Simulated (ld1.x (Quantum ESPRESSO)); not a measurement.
Logarithmic derivatives: Rh, TM

rhodium (Rh), norm-conserving Troullier–Martins (Kleinman–Bylander form), made with ld1.x (Quantum ESPRESSO) 7.5 (LDA (PZ), scalar-relativistic). Core [Ar] 3d10, reference 4s2 4p6 4d8 5s1 5p0. Waves: 4s (bound): rc 1.40 bohr; 4p (bound): rc 1.50 bohr; 4d (bound): rc 1.80 bohr. Local part: the d channel. Core correction: Bessel-smoothed model core, default radius (core density twice the valence density).

Occupied shells without a wave of their own: 5s. They enter only through the test configuration that unscreens the potential, and ld1.x also counts them in the model core charge.

The phase is arctan(r·u′/u) with u = r·R(r), unwrapped; energies in Ry, scanned from -8 to 5 Ry. A pole is an energy at which the radial function vanishes at the test radius. The pseudo phase is shifted by a multiple of π to meet the all-electron one at the reference energy, and phase errors are pseudo minus all-electron; the curves can meet again beyond the range given. Levels narrower than the energy grid can be missing from the lists of poles.

Problem. For each channel, where are the poles, and over which energies does the pseudopotential scatter like the atom?

Solution.

| channel | radius (bohr) | reference energy (Ry) | poles, all-electron | poles, pseudo | unbroken range about the reference energy with phases within 0.05 rad | phase error 1 Ry above the reference energy (rad) |
| --- | --- | --- | --- | --- | --- | --- |
| s | 1.94 | -6.07 | -5.83 | -5.83 | below -0.3 | +0.000 |
| p | 1.94 | -3.71 | -3.27 | -3.27 | below 2.2 | +0.000 |
| d | 1.94 | -0.45 | 0.78 | 0.79 | below 4.6 | +0.002 |

ld1.x takes every shell without a wave as core, so the model core holds the 5s electrons as well and exchange and correlation see them twice. This cancels in the reference configuration, but the file is broken for other ones, and its errors say nothing about a proper core correction.

Phases in the d channel:

```
E (Ry)  all-electron  pseudo
 -8.00         1.384   1.384
 -7.76         1.381   1.381
 -7.52         1.378   1.378
 -7.28         1.374   1.374
 -7.04         1.370   1.371
 -6.80         1.367   1.367
 -6.56         1.362   1.363
 -6.32         1.358   1.358
 -6.08         1.353   1.353
 -5.84         1.348   1.349
 -5.60         1.343   1.343
 -5.36         1.337   1.337
 -5.12         1.330   1.331
 -4.88         1.323   1.324
 -4.64         1.315   1.316
 -4.40         1.307   1.307
 -4.16         1.297   1.298
 -3.92         1.286   1.287
 -3.68         1.274   1.275
 -3.44         1.260   1.261
 -3.20         1.244   1.244
 -2.96         1.224   1.225
 -2.72         1.200   1.201
 -2.48         1.171   1.172
 -2.24         1.133   1.135
 -2.00         1.083   1.085
 -1.76         1.013   1.015
 -1.52         0.908   0.910
 -1.28         0.736   0.738
 -1.04         0.427   0.429
 -0.80        -0.101  -0.100
 -0.56        -0.688  -0.688
 -0.32        -1.066  -1.066
 -0.08        -1.276  -1.275
  0.16        -1.401  -1.400
  0.40        -1.484  -1.482
  0.64        -1.543  -1.541
  0.88        -1.588  -1.586
  1.12        -1.625  -1.623
  1.36        -1.657  -1.654
  1.60        -1.685  -1.682
  1.84        -1.711  -1.707
  2.08        -1.736  -1.732
  2.32        -1.761  -1.755
  2.56        -1.786  -1.780
  2.80        -1.813  -1.804
  3.04        -1.841  -1.831
  3.28        -1.872  -1.860
  3.52        -1.907  -1.892
  3.76        -1.947  -1.929
  4.00        -1.995  -1.972
  4.24        -2.054  -2.023
  4.48        -2.127  -2.087
  4.72        -2.220  -2.166
  4.96        -2.344  -2.269
```

The calculation behind this took 2.1 s of wall time on one thread (processor not recorded).
